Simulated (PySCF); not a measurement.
This PySCF input asks for the NMR shieldings of SMILES CC#[C][GeH2][NH][GeH3], C3H9Ge2N; the geometry comes from GFN2-xTB.

```python
import basis_set_exchange as bse
import numpy as np
from pyscf import gto, dft
from pyscf.prop import nmr

atoms = """
C     3.279831    0.377857    0.290407
C     2.033145    0.045203   -0.362341
C     1.005173   -0.234373   -0.928781
Ge   -0.675110   -0.663130   -1.700979
N    -1.989860   -0.833631   -0.444732
Ge   -2.558274    0.526308    0.611468
H     4.090254   -0.218844   -0.127545
H     3.505603    1.433897    0.144334
H     3.205086    0.175317    1.358641
H    -1.097986    0.445508   -2.614802
H    -0.595720   -1.986464   -2.410706
H    -2.007453   -1.737536    0.005170
H    -3.766859    0.023543    1.339883
H    -2.900313    1.660398   -0.295979
H    -1.531931    0.993936    1.608394
"""
names = dict.fromkeys(["C", "Ge", "N", "H"], "pcSseg-1")
basis = {el: gto.basis.parse(bse.get_basis(n, elements=[el], fmt="nwchem")) for el, n in names.items()}
mol = gto.M(atom=atoms, basis=basis, charge=0, verbose=0)
mf = dft.RKS(mol, xc="PBE0")
mf.grids.level = 2
mf.grids.alignment = dft.numint.BLKSIZE   # the property module wants whole blocks of grid points
mf.conv_tol = 1e-9
mf.kernel()

calc = nmr.RKS(mf)   # GIAO
C = mf.mo_coeff
Co = C[:, mf.mo_occ > 0]
resp = mf.gen_response(singlet=True, hermi=2)
def vind(x):   # induced exchange potential for any number of trial vectors
    d = np.einsum("pi,xij,qj->xpq", C, 2 * x.reshape(-1, C.shape[1], Co.shape[1]), Co, optimize=True)
    return np.einsum("xpq,pi,qj->xij", resp(d - d.transpose(0, 2, 1)), C, Co, optimize=True).ravel()
mo1, _ = nmr.rhf.solve_mo1(calc, with_cphf=vind)
sigma = calc.kernel(mo1)
for i, s in enumerate(sigma):   # ppm
    print("%2d %-2s %9.2f" % (i, mol.atom_pure_symbol(i), np.trace(s) / 3))
```

Task: What are the results?

Result: 
```
 0 C     181.06
 1 C      74.50
 2 C     102.33
 3 Ge   1449.09
 4 N     274.55
 5 Ge   1469.07
 6 H      29.67
 7 H      29.65
 8 H      29.64
 9 H      27.13
10 H      26.85
11 H      32.54
12 H      27.24
13 H      27.50
14 H      26.96
```

These numbers come from an equivalent density-fitted implementation of the same equations, which agrees with the script to about 0.01 ppm for H and up to a few tenths of a ppm for heavy atoms, so last digits may differ.

Relativistic effects, spin–orbit coupling among them, are left out; they matter for Ge and for the light atoms bonded to it.

Size and cost of the density-fitted run: 195 basis functions, 30 s wall time on 1 thread of an Arm Neoverse V2, shared host; peak memory 0.92 GiB.
